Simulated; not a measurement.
```yaml
crystal:
  periodic: [false, false, false]
  atoms:
    - {symbol: F, position_ang: [-0.354409, -1.399765, -1.602165]}
    - {symbol: C, position_ang: [0.453319, -0.702988, -0.715080]}
    - {symbol: C, position_ang: [0.130095, -1.114770, 0.705783]}
    - {symbol: O, position_ang: [-0.909435, -0.235402, 1.114962]}
    - {symbol: C, position_ang: [-0.649699, 1.002030, 0.577267]}
    - {symbol: F, position_ang: [0.173222, 1.725371, 1.433773]}
    - {symbol: C, position_ang: [0.089426, 0.776927, -0.738990]}
    - {symbol: H, position_ang: [1.487668, -0.909360, -0.996376]}
    - {symbol: H, position_ang: [-0.237251, -2.138217, 0.767760]}
    - {symbol: H, position_ang: [1.007640, -0.997690, 1.351786]}
    - {symbol: H, position_ang: [-1.586189, 1.556913, 0.510607]}
    - {symbol: H, position_ang: [0.963812, 1.424459, -0.794675]}
    - {symbol: H, position_ang: [-0.547998, 0.977694, -1.599953]}
basis:
  gaussian: {orbitals: cc-pVTZ-DK}
hamiltonian: {xc: {name: r2SCANh}, dispersion: d4}
output: {forces: true}
```

```sh
$ dft run in.yaml --threads 4 --pin off --events-out ev --progress --plain --max-ram 11315MiB
```

Shortened log:

```
Functional definition: r2SCANh
1479 factors; their error is unknown
mean field evaluation 1: about -11726.3326 eV, gradient 5.6e1 eV
mean field evaluation 2: about -11724.4796 eV, gradient 6.3e1 eV
mean field evaluation 4: about -11732.3988 eV, gradient 4.1e0 eV
mean field evaluation 8: about -11732.4285 eV, gradient 8.7e-2 eV
mean field evaluation 16: about -11732.3794 eV, gradient 5.9e-4 eV
mean field -11732.37938812 eV, -431.1569900212 hartree, gradient 2.6e-5 eV, S^2 0.000000; 0 other end points of the search recorded, 0 dependent functions left out
reference -11732.37939759 eV, -431.1569903690 hartree; 28, 28 occupied and 266, 266 virtual orbitals, 1479 factors
Total energy: -11732.44843717 eV, -431.1595275267 hartree
Relativity: scalar
Atom 0 at    -0.354409    -1.399765    -1.602165 Å, force    -0.104574    -0.051368    -0.055393 eV/Å
Atom 1 at     0.453319    -0.702988    -0.715080 Å, force     0.206967     0.009866     0.026412 eV/Å
Atom 2 at     0.130095    -1.114770     0.705783 Å, force     0.168806    -0.181580     0.015663 eV/Å
Atom 3 at    -0.909435    -0.235402     1.114962 Å, force    -0.197821    -0.027060     0.109319 eV/Å
Atom 4 at    -0.649699     1.002030     0.577267 Å, force    -0.165069     0.125052    -0.134265 eV/Å
Atom 5 at     0.173222     1.725371     1.433773 Å, force     0.096706     0.032189     0.076934 eV/Å
Atom 6 at     0.089426     0.776927    -0.738990 Å, force     0.038132     0.103938    -0.105122 eV/Å
Atom 7 at     1.487668    -0.909360    -0.996376 Å, force    -0.070218     0.012544     0.017861 eV/Å
Atom 8 at    -0.237251    -2.138217     0.767760 Å, force     0.024564     0.091375    -0.009034 eV/Å
Atom 9 at     1.007640    -0.997690     1.351786 Å, force    -0.051024     0.010340    -0.038085 eV/Å
Atom 10 at    -1.586189     1.556913     0.510607 Å, force     0.072883    -0.051881     0.017597 eV/Å
Atom 11 at     0.963812     1.424459    -0.794675 Å, force    -0.070562    -0.047363     0.012907 eV/Å
Atom 12 at    -0.547998     0.977694    -1.599953 Å, force     0.051209    -0.026053     0.065206 eV/Å
Dipole moment:     0.238527     0.001960    -0.199537 e Å
```

It took 9 s on 4 threads of an Intel Xeon Platinum 8259CL on a shared host, with 1 GiB of host memory at the peak.
